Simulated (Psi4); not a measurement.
Here is a job for Psi4.
```
memory 2 GB

molecule mol {
0 3
  Se    0.090386    0.108805    0.817836
  Cl    0.976743    1.181393   -0.742519
  Cl   -1.157515   -1.399003   -0.893154
}

set basis aug-cc-pvdz
set reference uks

energy('m06-2x')
print_variables()
```

What is the computed number of basis functions (Psi4 1.11 with M06-2X/aug-cc-pVDZ)?

90

Predict the nuclear repulsion energy from M06-2X/aug-cc-pVDZ.

309.5809 Eh

Predict the dipole moment from M06-2X/aug-cc-pVDZ.

3.69 D

Estimate the <S^2> that M06-2X/aug-cc-pVDZ returns for this input.

2.012

Estimate the total energy that M06-2X/aug-cc-pVDZ returns for this input.

-3321.5330 Eh

These values belong to the state on which the SCF converged, which isn't shown to be the lowest.
